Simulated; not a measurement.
CH8BFSi2 can be A, `B[SiH2][SiH](C)F`, or B, `B[Si](C)(F)[SiH3]`.

Isolated molecules relaxed with PBE0-D4/def2-TZVP; ΔE leaves out vibrations. CCSD(T)/CBS is the MP2 limit (def2-TZVPP, def2-QZVPP) plus CCSD(T) − MP2 in def2-TZVPP, frozen cores. Functionals use def2-TZVPP. B3LYP here is the variant with VWN-RPA as its local correlation; programs differ in this. Each species was taken in one conformer, which may not be the lowest.

A:

```xyz
13

B     2.528   -0.488    0.977
Si    1.305    0.455   -0.276
Si   -0.820   -0.476    0.156
C    -2.191    0.449   -0.694
F    -1.084   -0.438    1.745
H     2.977   -1.559    0.696
H     2.761   -0.048    2.064
H     1.210    1.930   -0.082
H     1.569    0.178   -1.718
H    -0.837   -1.910   -0.245
H    -3.160    0.004   -0.453
H    -2.054    0.407   -1.778
H    -2.204    1.498   -0.392
```

B:

```xyz
13

B     0.1136   -2.0674   -0.1482
Si    0.5903   -0.1355   -0.1975
C     0.9714    0.6186    1.4708
F     1.8433    0.1775   -1.1695
Si   -1.3061    0.9208   -1.1336
H     0.5467   -2.8749   -0.9154
H    -0.7251   -2.4324    0.6253
H     0.1321    0.4617    2.1528
H     1.8604    0.1620    1.9122
H     1.1474    1.6925    1.3804
H    -2.4557    0.7936   -0.1955
H    -1.6931    0.3155   -2.4363
H    -1.0252    2.3680   -1.3456
```

Task: Which is lower in electronic energy at CCSD(T)/CBS, and by how much? (Best estimate.)

Result: Computed: A, by 2.3 kcal/mol.

Task: Give E(B) − E(A) in kcal/mol with r2SCAN-D4, B3LYP-D4, B3LYP, ωB97M-V, MP2/def2-TZVPP, PBE-D4, B2PLYP. (Estimate.)

Result: The calculation gave: r2SCAN-D4 2.4, B3LYP-D4 1.9, B3LYP 2.2, ωB97M-V 2.2, MP2/def2-TZVPP 2.4, PBE-D4 2.1, B2PLYP 2.3. None reverses the order clearly.

Largest T1 diagnostic: 0.013.

Wall-clock times of runs on species here (13 atoms): PBE-D4/def2-TZVPP single point (2 runs), 2.5 to 2.9 s each; r2SCAN-D4/def2-TZVPP single point (2 runs), 4.3 to 5.5 s each; B97M-V/def2-TZVPP single point, 8 s; wB97M-V/def2-TZVPP single point (2 runs), 11 to 14 s each; PBE0-D4/def2-TZVP relaxation (2 runs), 47 s to 1.9 min each; CCSD(T)/def2-TZVPP single point (2 runs), 2.8 to 3.9 min each. They ran on 4 threads of AMD EPYC 7B13 or Arm Neoverse V2. The hosts were shared, so the times are rough. The program was a development build.
